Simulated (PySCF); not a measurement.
Compound: (Me)3Hf-O-SiH3, C3H12HfOSi (singlet state).
Bonds: Hf1–C2, Hf1–C3, Hf1–C4, Hf1–O5, O5–Si6. Hydrogens: H7, H8, H9 on C2; H10, H11, H12 on C3; H13, H14, H15 on C4; H16, H17, H18 on Si6.

Computed by this run: PBE0-D3(BJ)/def2-SVP geometry optimisation, gas phase, def2 core potentials past Kr (PySCF 2.14.0); density fitting, grid level 1; the optimiser is geomeTRIC in internal coordinates, started from a GFN2-xTB structure with every atom displaced at random (about 0.03 Å).

Step 8: E = -14524.4805 eV
```
atom  x, y, z in Å  |  force x, y, z in eV/Å
Hf1    -0.1510   -0.0966   -0.3292   -0.053   0.103   0.231
C2     -0.5714    2.0541   -0.6471    0.022   0.114  -0.062
C3     -2.0285   -0.8359    0.5687    0.000  -0.101  -0.015
C4      0.0687   -1.0140   -2.3436   -0.080  -0.053  -0.027
O5      1.3570   -0.3323    0.8935   -0.064   0.077   0.003
Si6     2.3245   -0.2150    2.2426    0.063  -0.086  -0.130
H7      0.2956    2.6600   -0.9670    0.020  -0.046  -0.022
H8     -0.9827    2.5474    0.2536    0.004  -0.066   0.009
H9     -1.3397    2.1505   -1.4406    0.022  -0.008   0.019
H10    -1.9736   -1.4117    1.5073    0.074  -0.020   0.000
H11    -2.6992    0.0234    0.7589   -0.033  -0.009  -0.068
H12    -2.5156   -1.4850   -0.1861   -0.079   0.035   0.028
H13     0.3391   -2.0855   -2.3590    0.107   0.048   0.016
H14    -0.8830   -0.9369   -2.9060   -0.009   0.063   0.056
H15     0.8229   -0.4615   -2.9339    0.065  -0.067  -0.035
H16     1.6529    0.5933    3.3052   -0.034  -0.003  -0.012
H17     3.6169    0.4442    1.8854   -0.012   0.004  -0.002
H18     2.6111   -1.5814    2.7751   -0.013   0.016   0.011
```

Step 9: E = -14524.4966 eV
```
atom  x, y, z in Å  |  force x, y, z in eV/Å
Hf1    -0.1784   -0.0716   -0.3007   -0.069   0.035   0.145
C2     -0.6153    2.0641   -0.6716    0.037   0.152  -0.051
C3     -2.0806   -0.8203    0.5507    0.054  -0.166  -0.052
C4      0.1259   -1.0089   -2.2922   -0.091  -0.043  -0.018
O5      1.3142   -0.2885    0.9391   -0.033   0.064   0.018
Si6     2.3627   -0.2407    2.2284    0.039  -0.046  -0.053
H7      0.2516    2.6679   -0.9953    0.019  -0.032  -0.013
H8     -1.0330    2.5655    0.2220    0.004  -0.047  -0.004
H9     -1.3790    2.1471   -1.4711    0.022  -0.020   0.032
H10    -2.0238   -1.3934    1.4915    0.048  -0.001   0.011
H11    -2.7604    0.0333    0.7307   -0.038  -0.005  -0.053
H12    -2.5568   -1.4819   -0.2019   -0.052   0.074   0.047
H13     0.4008   -2.0800   -2.2925    0.081   0.073   0.019
H14    -0.8283   -0.9381   -2.8514   -0.003   0.035  -0.002
H15     0.8801   -0.4593   -2.8867    0.026  -0.071   0.006
H16     1.7746    0.5475    3.3542   -0.035  -0.007  -0.015
H17     3.6478    0.4042    1.8221   -0.008  -0.010  -0.017
H18     2.6417   -1.6300    2.7026   -0.001   0.014   0.000
```

Step 10: E = -14524.5101 eV
```
atom  x, y, z in Å  |  force x, y, z in eV/Å
Hf1    -0.2135   -0.0467   -0.2788   -0.007   0.074   0.005
C2     -0.6322    2.0907   -0.6902    0.045   0.034  -0.010
C3     -2.1178   -0.8289    0.5383    0.020  -0.157  -0.062
C4      0.1634   -1.0025   -2.2448   -0.048  -0.009  -0.014
O5      1.2712   -0.2532    0.9654   -0.022   0.033   0.043
Si6     2.3764   -0.2568    2.2050    0.011   0.006  -0.003
H7      0.2482    2.6731   -1.0158    0.009  -0.011   0.001
H8     -1.0449    2.5987    0.2015    0.002  -0.001  -0.011
H9     -1.3910    2.1767   -1.4924    0.005  -0.012   0.021
H10    -2.0328   -1.4007    1.4783   -0.001   0.015   0.020
H11    -2.8160    0.0092    0.7204   -0.023   0.003  -0.001
H12    -2.5962   -1.4995   -0.2042   -0.006   0.053   0.034
H13     0.4504   -2.0694   -2.2167    0.014   0.040   0.018
H14    -0.7886   -0.9410   -2.8086    0.010  -0.015  -0.054
H15     0.9259   -0.4676   -2.8423   -0.019  -0.030   0.033
H16     1.8420    0.5130    3.3698   -0.010  -0.006  -0.004
H17     3.6494    0.3816    1.7547    0.006  -0.019  -0.007
H18     2.6499   -1.6598    2.6381    0.012   0.002  -0.009
```

Problem. Estimate the geometry and energy of step 11. (The exact step hangs on the optimiser's Hessian estimate; all steps are aligned on step 10, rigid shifts and turns removed.)

Solution. E = -14524.5162 eV, largest force 0.273 eV/Å
```
atom  x, y, z in Å  |  force x, y, z in eV/Å
Hf1    -0.2473   -0.0136   -0.2515    0.088  -0.031   0.091
C2     -0.6591    2.1132   -0.7102    0.019  -0.007   0.007
C3     -2.1629   -0.8324    0.5193    0.034  -0.056  -0.081
C4      0.1988   -0.9968   -2.1891   -0.022   0.040  -0.002
O5      1.2162   -0.1903    1.0278    0.063  -0.005   0.109
Si6     2.4074   -0.2747    2.1929   -0.185   0.047  -0.195
H7      0.2258    2.6848   -1.0414    0.007   0.005   0.006
H8     -1.0780    2.6333    0.1709    0.003   0.031  -0.010
H9     -1.4132    2.1806   -1.5174   -0.008   0.006   0.001
H10    -2.0809   -1.4014    1.4615   -0.020   0.020   0.018
H11    -2.8789   -0.0052    0.6867    0.001   0.003   0.040
H12    -2.6287   -1.5052   -0.2273    0.026   0.007   0.011
H13     0.5031   -2.0565   -2.1268   -0.031  -0.009   0.023
H14    -0.7379   -0.9551   -2.7802    0.032  -0.045  -0.054
H15     0.9760   -0.4725   -2.7760   -0.028   0.014   0.027
H16     1.9678    0.4633    3.4154    0.012  -0.006   0.004
H17     3.6620    0.3449    1.6708    0.010  -0.010   0.013
H18     2.6735   -1.6995    2.5523   -0.001  -0.005  -0.007
```

The energy changes by -0.0061 eV. The first-order estimate −F·Δx gives -0.0113 eV and the mean of the old and new forces, exact on a quadratic surface, -0.0050 eV. The step makes an angle of 82° with the force vector and moves no atom by more than 0.143 Å.

The cost below is that of the whole optimisation. The run took 5.0 min wall on Arm Neoverse V1, one thread, shared host, and the process peaked at 0.68 GiB of memory.
